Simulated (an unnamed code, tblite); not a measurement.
Isomers of Pb₂Se₃ (singlet), found by a short tight-binding search and relaxed with PBE-D4/def2-SVP in the unnamed code.

In the def2 sets Pb takes a core potential; there is no spin–orbit coupling. The xTB rows come from tblite. Correlated methods freeze 35 core orbitals; core or outer-core shells of Pb, Se are correlated, in sets that lack core-valence functions.

Other spin states weren't relaxed.

A:

```xyz
5

Pb   -1.437   -0.468   -1.057
Pb    1.661   -0.192    0.776
Se    0.033    1.958   -0.350
Se   -0.977    0.815    1.529
Se    0.720   -2.112   -0.898
```

B:

Cartesian coordinates in Å:
```
Pb -1.739 1.524 0.154
Pb 1.851 -0.661 -1.229
Se 0.811 -1.696 1.021
Se 0.176 1.366 -1.702
Se -1.098 -0.534 1.756
```

C:

```csv
atom,x (Å),y (Å),z (Å)
Pb1,0.205,-0.381,-0.856
Pb2,-0.579,1.075,2.416
Se3,0.733,-1.354,-3.050
Se4,-1.779,1.207,-0.028
Se5,1.420,-0.547,1.519
```

**Question.** Estimate which lies lowest at each level, and how far above it the others are (kcal/mol).

**Answer.** 
| level | A | B | C |
| --- | --- | --- | --- |
| GFN1-xTB | 0.0 | 6.2 | 37.0 |
| GFN2-xTB | 3.8 | 0.0 | 36.9 |
| HF/def2-SVP | 0.0 | 5.7 | 31.1 |
| HF/def2-TZVP | 0.0 | 4.4 | 28.9 |
| PBE-D4/def2-SVP | 0.0 | 9.8 | 37.0 |
| PBE-D4/def2-TZVP | 0.0 | 9.5 | 35.3 |
| revPBE-D4/def2-TZVP | 0.0 | 9.3 | 35.7 |
| r2SCAN-D4/def2-TZVP | 0.0 | 9.7 | 34.1 |
| B97M-V/def2-TZVP | 0.0 | 9.9 | 33.8 |
| PBE0-D4/def2-SVP | 0.0 | 11.0 | 38.2 |
| PBE0-D4/def2-TZVP | 0.0 | 10.6 | 36.5 |
| r2SCAN0-D4/def2-TZVP | 0.0 | 10.2 | 35.5 |
| MP2/def2-SVP | 0.0 | 13.0 | 33.3 |
| MP2/def2-TZVP | 0.0 | 16.2 | 41.8 |
| CCSD/def2-SVP | 0.0 | 9.8 | 32.0 |
| CCSD(T)/def2-SVP | 0.0 | 9.9 | 31.2 |
Point groups (tolerance 0.1 Å): A C2v, B C2v, C C2v. Lower isomers may exist.

Run times (inputs of 5 atoms), wall time on Arm Neoverse V1: PBE0-D4/def2-SVP single point in the unnamed code (3 runs), 3.9 to 4 s each on 4 threads; PBE0-D4/def2-TZVP single point in the unnamed code (3 runs), 12 s each on 4 threads; CCSD(T)/def2-SVP single point in the unnamed code (3 runs), 49 to 56 s each on 4 threads. The times give a sense of scale, and aren't a controlled comparison. The hosts were shared with other jobs. The unnamed code was a development build.
